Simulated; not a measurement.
Values are calculated unless marked as measured or tabulated.
Task: Coulomb parameter of the 3d shell of the vanadium ion V+ in the model configuration [Ar] 3d2.5 4p1.5, as a second difference U = [E(n + 0.5) + E(n - 0.5) - 2 E(n)] / (0.5)^2 with all orbitals relaxed. "Bare": the charge of the atom changes with n. "Screened": the 4p shell takes up the change at fixed total charge, which measures U(3d,3d) + U(4p,4p) - 2 U(3d,4p). Code: a radial shooting solver on a logarithmic mesh with Libxc functionals. Model: scalar-relativistic Kohn-Sham, r2SCAN, spin-unpolarised, spherical densities, finite nucleus; meta-GGA in the generalised Kohn-Sham scheme; Fermi nuclear charge, rms radius 3.6002 fm. Estimate both.

Result: U(bare) = 12.996 eV, U(screened by 4p) = 4.200 eV, against the Slater integral F0(3d,3d) = 19.597 eV with frozen orbitals.

Run times: 5 timed runs behind this took 0.05 to 0.06 s of wall time each (median 0.06 s), on one thread (processor not recorded).
